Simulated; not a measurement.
All-electron atom: Cr4+ in [Ar] 3d2. Method: scalar-relativistic Kohn-Sham, BLYP, spin-polarised, spherical densities, finite nucleus; open shells are filled with parallel spins first; Fermi nuclear charge, rms radius 3.6452 fm; computed with a radial shooting solver on a logarithmic mesh with Libxc functionals.

Normalised radial functions P(r) = r R(r), r in bohr:

```
   r/bohr * 3s down (the largest magnitude, 1.16, reaches the edge; | marks zero)
  0.00669                             |   *
 0.008642                             |   *
  0.01116                             |    *
  0.01442                             |     *
  0.01878                             |      *
  0.02426                             |       *
  0.03133                             |       *
  0.04047                             |       *
  0.05228                             |     *
  0.06808                             |  *
  0.08794                            *|
   0.1136                      *      |
   0.1467                 *           |
   0.1895              *              |
   0.2468                *            |
   0.3188                        *    |
   0.4118                             |      *
    0.532                             |                  *
   0.6872                             |                          *
   0.8877                             |                          *
    1.156                             |                  *
    1.493                             |         *
    1.929                             |   *
    2.491                             |*
    3.218                             *
    4.191                             *
    5.413                             *
    6.993                             *
```

3s down: eigenvalue -131.05 eV, 2 radial nodes at r = 0.0831, 0.360 bohr, <r> = 0.877 bohr, 90 % of the charge inside 1.31 bohr.

The run behind this took 0.22 s of wall time on one thread (processor not recorded).
